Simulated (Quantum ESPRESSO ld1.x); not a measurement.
Species: Pa73+. Configuration: [Ar]. Method: scalar-relativistic Kohn-Sham, LDA (Slater exchange, VWN5 correlation), spin-polarised, spherical densities, point nucleus; computed with ld1.x of Quantum ESPRESSO 7.5.

Normalised radial functions P(r) = r R(r), r in bohr:

```
   r/bohr * 3s (the largest magnitude, 3.03, reaches the edge; | marks zero)
0.0005515                             |   *
 0.000612                             |   *
0.0006845                             |   *
0.0007595                             |   *
0.0008495                             |    *
0.0009426                             |    *
 0.001046                             |    *
  0.00117                             |     *
 0.001298                             |     *
 0.001452                             |      *
 0.001611                             |      *
 0.001788                             |      *
 0.001999                             |       *
 0.002219                             |       *
 0.002482                             |        *
 0.002754                             |        *
 0.003055                             |        *
 0.003417                             |         *
 0.003792                             |         *
 0.004241                             |         *
 0.004706                             |         *
 0.005222                             |          *
 0.005841                             |         *
 0.006481                             |         *
 0.007249                             |         *
 0.008044                             |        *
 0.008925                             |        *
 0.009983                             |       *
  0.01108                             |     *
  0.01239                             |    *
  0.01375                             |  *
  0.01525                             |*
  0.01706                            *|
  0.01893                         *   |
  0.02101                       *     |
   0.0235                    *        |
  0.02607                  *          |
  0.02916               *             |
  0.03236              *              |
  0.03591             *               |
  0.04016             *               |
  0.04456              *              |
  0.04984                *            |
  0.05531                   *         |
  0.06137                        *    |
  0.06864                             *
  0.07616                             |     *
  0.08519                             |           *
  0.09453                             |                 *
   0.1049                             |                     *
   0.1173                             |                         *
   0.1302                             |                          *
   0.1456                             |                          *
   0.1616                             |                       *
   0.1793                             |                    *
   0.2005                             |                *
   0.2225                             |            *
   0.2489                             |       *
   0.2761                             |    *
   0.3064                             |  *
   0.3427                             | *
   0.3803                             |*
   0.4253                             *
    0.472                             *
```

3s: eigenvalue -10653.1 eV, 2 radial nodes at r = 0.0159, 0.0684 bohr, <r> = 0.142 bohr, 90 % of the charge inside 0.207 bohr.

Timing: the calculation behind this took 0.61 s of wall time on one thread (processor not recorded).
